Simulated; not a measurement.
Exchange energies: the exact (Fock) value of the Kohn-Sham orbitals and density-functional approximations, in hartree. Species: Hs+ [Rn] 5f14 6d5 7s2; Yb [Xe] 4f14 6s2; Cr [Ar] 3d5 4s1; P5+ [Ne]; Am2+ [Rn] 5f7. Method: non-relativistic Kohn-Sham, PBE, spin-polarised, spherical densities, point nucleus; computed with a radial shooting solver on a logarithmic mesh with Libxc functionals. Every spin shell is full or empty, so the densities are truly spherical. Functionals are evaluated on that one density, not self-consistently.

| functional | Hs+ | Yb | Cr | P5+ | Am2+ |
|---|---|---|---|---|---|
| exact | -561.114 | -275.800 | -47.6304 | -20.9328 | -454.567 |
| LDA | -542.47 | -265.34 | -44.570 | -19.144 | -438.57 |
| B88 | -561.33 | -276.76 | -47.793 | -20.905 | -454.83 |
| PBE | -559.22 | -275.60 | -47.550 | -20.774 | -453.05 |
| PBEsol | -552.15 | -271.30 | -46.341 | -20.139 | -446.95 |
| OPTX | -573.63 | -281.31 | -47.957 | -20.925 | -464.09 |
| WC | -557.99 | -274.73 | -47.178 | -20.544 | -451.94 |
| SOGGA | -552.12 | -271.27 | -46.328 | -20.126 | -446.92 |
| B86b | -560.91 | -276.61 | -47.815 | -20.911 | -454.50 |
| EV93 | -557.82 | -275.28 | -48.018 | -21.210 | -452.05 |
| TPSS | -558.29 | -275.45 | -47.809 | -20.967 | -452.44 |
| SCAN | -560.91 | -276.61 | -47.874 | -20.996 | -454.63 |
| r2SCAN | -559.68 | -275.93 | -47.740 | -20.948 | -453.57 |
| MS2 | -557.23 | -274.70 | -47.678 | -20.945 | -451.51 |
| Tao-Mo | -556.45 | -274.23 | -47.573 | -20.891 | -450.80 |
| TASK | -552.00 | -270.87 | -46.383 | -20.423 | -446.85 |

Run times: 5 timed runs behind this took 0.16 to 0.53 s of wall time each (median 0.46 s), on one thread (processor not recorded).
